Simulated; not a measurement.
The chlorine ion Cl4+, configuration [Ne] 3s2 3p1.

All-electron calculation, non-relativistic Kohn-Sham, revPBE, spin-polarised, spherical densities, point nucleus; open shells are filled with parallel spins first. Program: a radial shooting solver on a logarithmic mesh with Libxc functionals.

Energy parts (eV):
| part | energy |
|---|---|
| total | -12389.809 |
| kinetic | 12377.638 |
| electron-nucleus | -28662.466 |
| Hartree | 4611.831 |
| exchange-correlation | -716.811 |

Orbitals (lengths in bohr, moments of r in powers of bohr; <r^-3> diverges for s and p1/2; r(90%) holds 90 % of the orbital's charge):
[
 {"orbital": "1s up", "occ.": "1", "eigenvalue (eV)": "-2807.462", "<r^-3>": "-", "r(90%)": "0.163", "<r>": "0.09138"},
 {"orbital": "1s down", "occ.": "1", "eigenvalue (eV)": "-2807.219", "<r^-3>": "-", "r(90%)": "0.163", "<r>": "0.09138"},
 {"orbital": "2s up", "occ.": "1", "eigenvalue (eV)": "-314.8388", "<r^-3>": "-", "r(90%)": "0.694", "<r>": "0.4445"},
 {"orbital": "2s down", "occ.": "1", "eigenvalue (eV)": "-314.6151", "<r^-3>": "-", "r(90%)": "0.694", "<r>": "0.4444"},
 {"orbital": "2p up", "occ.": "3", "eigenvalue (eV)": "-255.6314", "<r^-3>": "101.9", "r(90%)": "0.672", "<r>": "0.4052"},
 {"orbital": "2p down", "occ.": "3", "eigenvalue (eV)": "-255.3013", "<r^-3>": "101.8", "r(90%)": "0.671", "<r>": "0.4051"},
 {"orbital": "3s up", "occ.": "1", "eigenvalue (eV)": "-74.4031", "<r^-3>": "-", "r(90%)": "1.99", "<r>": "1.355"},
 {"orbital": "3s down", "occ.": "1", "eigenvalue (eV)": "-72.3673", "<r^-3>": "-", "r(90%)": "2.00", "<r>": "1.359"},
 {"orbital": "3p up", "occ.": "1", "eigenvalue (eV)": "-60.3339", "<r^-3>": "12.28", "r(90%)": "2.16", "<r>": "1.444"},
 {"orbital": "3p down", "occ.": "0", "eigenvalue (eV)": "-58.3676", "<r^-3>": "12.25", "r(90%)": "2.18", "<r>": "1.453"},
 {"orbital": "3d up", "occ.": "0", "eigenvalue (eV)": "-40.2428", "<r^-3>": "0.9219", "r(90%)": "2.52", "<r>": "1.615"},
 {"orbital": "3d down", "occ.": "0", "eigenvalue (eV)": "-38.5392", "<r^-3>": "0.9160", "r(90%)": "2.57", "<r>": "1.638"},
 {"orbital": "4s up", "occ.": "0", "eigenvalue (eV)": "-29.6758", "<r^-3>": "-", "r(90%)": "4.22", "<r>": "2.982"}
]

The highest occupied level is 3p up at -60.334 eV. Spin moment in Bohr magnetons: 1. Summed over all electrons, <r^2> = 8.317 bohr^2, which gives a Langevin (diamagnetic) susceptibility term of -6.59 x 10^-6 cm^3/mol. The density falls to 0.001 e/bohr^3 at r = 2.82 bohr.

The calculation behind this took 0.08 s of wall time on one thread (processor not recorded).
